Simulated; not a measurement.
# Redistribution: C2H5Br + CHBrI2 → C2H5I + CHBr2I

Species: C2H5Br (bromoethane) `CCBr`, singlet; CHBrI2 (bromodiiodomethane) `BrC(I)I`, singlet; C2H5I (iodoethane) `CCI`, singlet; CHBr2I `BrC(Br)I`, singlet. The partners trade Br for I; both sit on C, so the bond types are kept.

Shapes, held fixed at every level: PBE0-D4/def2-TZVP. Programs: an electronic-structure code. The zero-point and thermal change to 298 K, harmonic and unscaled (PBE0-D4/def2-TZVP), is -0.4 kJ/mol.

```json
{"level": "HF/def2-TZVPP", "kind": "Hartree–Fock", "ΔH(298 K) (kJ/mol)": "+2.4", "less CCSD(T)/def2-TZVPP": "+0.9", "core time (sum over the molecules)": "–"}
{"level": "B3LYP-D4/def2-TZVPP", "kind": "global hybrid", "ΔH(298 K) (kJ/mol)": "+2.0", "less CCSD(T)/def2-TZVPP": "+0.5", "core time (sum over the molecules)": "61 s"}
{"level": "BHLYP-D4/def2-TZVPP", "kind": "global hybrid", "ΔH(298 K) (kJ/mol)": "+3.7", "less CCSD(T)/def2-TZVPP": "+2.2", "core time (sum over the molecules)": "53 s"}
{"level": "PBE0-D4/def2-TZVPP", "kind": "global hybrid", "ΔH(298 K) (kJ/mol)": "+1.3", "less CCSD(T)/def2-TZVPP": "-0.2", "core time (sum over the molecules)": "42 s"}
{"level": "wB97M-V/def2-TZVPP", "kind": "range-separated hybrid", "ΔH(298 K) (kJ/mol)": "+1.7", "less CCSD(T)/def2-TZVPP": "+0.2", "core time (sum over the molecules)": "2.7 min"}
{"level": "B2PLYP/def2-TZVPP", "kind": "double hybrid", "ΔH(298 K) (kJ/mol)": "+2.0", "less CCSD(T)/def2-TZVPP": "+0.5", "core time (sum over the molecules)": "81 s"}
{"level": "CCSD/def2-SVP", "kind": "coupled cluster or CI", "ΔH(298 K) (kJ/mol)": "+0.4", "less CCSD(T)/def2-TZVPP": "-1.1", "core time (sum over the molecules)": "–"}
{"level": "CCSD(T)/def2-TZVPP", "kind": "coupled cluster or CI", "ΔH(298 K) (kJ/mol)": "+1.5", "less CCSD(T)/def2-TZVPP": "0.0", "core time (sum over the molecules)": "25 min"}
```

The highest level, CCSD(T)/def2-TZVPP, gives ΔH(298 K) = +1.5 kJ/mol; the levels span +0.4 to +3.7. That is about zero within the method's error. The column of differences is taken from that level and isn't an error. No measured value is set beside it here. For atoms past krypton def2 sets carry core potentials with scalar relativity. Relativity is left out for Br. Outer-core shells of Br, I are correlated in most correlated rows, in sets that cover them unevenly. Core time is wall time times threads, on shared x86 and Arm servers, and rough.

Timing: 32 timed runs behind this (inputs of 5 to 8 atoms) needed 1.5 s to 4.8 min of wall time each (median 5.8 s), on 2 to 4 threads of Arm Neoverse V2 (where recorded). For example: PBE0-D4/def2-TZVPP single point (4 runs), 1.5 to 5 s each; CCSD(T)/def2-SVP single point (4 runs), 1.9 to 14 s each; BHLYP-D4/def2-TZVPP single point (4 runs), 1.9 to 7 s each; wB97M-V/def2-TZVPP single point (4 runs), 6 to 19 s each; CCSD(T)/def2-TZVPP single point (4 runs), 27 s to 4.8 min each; PBE0-D4/def2-TZVP vibrational analysis (4 runs), 51 s to 2.7 min each. The times give a sense of scale, and aren't a controlled comparison. Some hosts were shared, so the times are rough. The program was a development build.
